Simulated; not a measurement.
Rh IV, 42 electrons, occupied as [Kr] 4d6 (the NIST ground configuration). Method: scalar-relativistic Kohn-Sham, SCAN, spin-polarised, spherical densities, finite nucleus; open shells are filled with parallel spins first (spin-orbit coupling, left out, can overturn this in heavy ions); meta-GGA in the generalised Kohn-Sham scheme; Fermi nuclear charge, rms radius 4.4945 fm; computed with a radial shooting solver on a logarithmic mesh with Libxc functionals.

Local quantities along the radius. ELF = 1/(1 + alpha^2) is the electron localisation function; alpha = (tau - tau_W)/tau_unif compares the Pauli kinetic energy density with that of the uniform gas (summed over spins); s = |grad rho|/(2 (3 pi^2)^(1/3) rho^(4/3)) is the reduced gradient; 4 pi r^2 rho is in e/bohr. tau is taken from the large components.

r (bohr)	ELF	alpha	s	4 pi r^2 rho
0.001663	1.000	0.02233	0.5998	2.619
0.00189	0.999	0.02258	0.5759	3.268
0.002165	0.999	0.02300	0.5545	4.122
0.002461	0.999	0.02356	0.5377	5.111
0.00282	0.999	0.02435	0.5231	6.398
0.00323	0.999	0.02540	0.5117	7.972
0.003672	0.999	0.02665	0.5036	9.757
0.004207	0.999	0.02833	0.4978	12.02
0.004781	0.999	0.03034	0.4949	14.54
0.005477	0.999	0.03303	0.4944	17.65
0.006225	0.999	0.03625	0.4964	21.02
0.007132	0.998	0.04063	0.5013	25.05
0.008171	0.998	0.04637	0.5092	29.50
0.009287	0.997	0.05348	0.5196	34.00
0.01064	0.996	0.06359	0.5340	38.96
0.01209	0.994	0.07655	0.5509	43.60
0.01385	0.991	0.09576	0.5727	48.23
0.01575	0.985	0.1215	0.5971	52.03
0.01804	0.975	0.1614	0.6270	55.12
0.02067	0.953	0.2215	0.6599	56.95
0.02349	0.914	0.3069	0.6916	57.36
0.02691	0.835	0.4441	0.7212	56.42
0.03059	0.714	0.6337	0.7366	54.50
0.03505	0.547	0.9107	0.7251	51.96
0.03983	0.408	1.205	0.6745	49.89
0.04563	0.325	1.442	0.5739	48.96
0.05228	0.316	1.470	0.4482	50.15
0.05942	0.376	1.289	0.3474	53.51
0.06808	0.496	1.008	0.2907	59.04
0.07737	0.625	0.7741	0.2886	64.94
0.08864	0.724	0.6179	0.3268	70.05
0.1007	0.764	0.5554	0.3857	72.00
0.1154	0.749	0.5782	0.4598	69.88
0.1322	0.660	0.7171	0.5291	63.78
0.1503	0.501	0.9971	0.5590	56.29
0.1722	0.346	1.375	0.5079	49.54
0.1957	0.295	1.546	0.3792	46.73
0.2242	0.369	1.308	0.2479	48.31
0.2548	0.526	0.9500	0.2091	52.53
0.292	0.687	0.6747	0.2550	56.36
0.3345	0.765	0.5536	0.3517	55.72
0.3802	0.772	0.5437	0.4708	49.64
0.4356	0.697	0.6593	0.6205	38.87
0.495	0.498	1.004	0.7518	27.99
0.5672	0.257	1.702	0.7654	19.22
0.6446	0.181	2.128	0.5481	15.10
0.7385	0.314	1.478	0.2969	14.43
0.8461	0.590	0.8340	0.2598	15.26
0.9616	0.747	0.5814	0.3496	15.42
1.102	0.777	0.5352	0.4863	13.93
1.252	0.740	0.5922	0.6372	11.27
1.435	0.644	0.7429	0.8294	7.974
1.63	0.500	1.0000	1.052	5.195
1.868	0.333	1.415	1.365	2.986
2.14	0.182	2.117	1.820	1.549
2.432	0.087	3.233	2.464	0.7545
2.787	0.033	5.391	3.564	0.3109
3.167	0.011	9.491	5.330	0.1175
3.629	0.003	19.52	8.733	0.03493
4.124	0.001	44.21	14.90	0.009147
4.725	0.000	125.0	28.54	0.001724

On this mesh the ELF has minima near r = 0.052, 0.20, 0.64 bohr, which separate the shells, and maxima near 0.10 (0.76), 0.38 (0.77), 1.1 (0.78).

The calculation behind this took 0.18 s of wall time on one thread (processor not recorded).
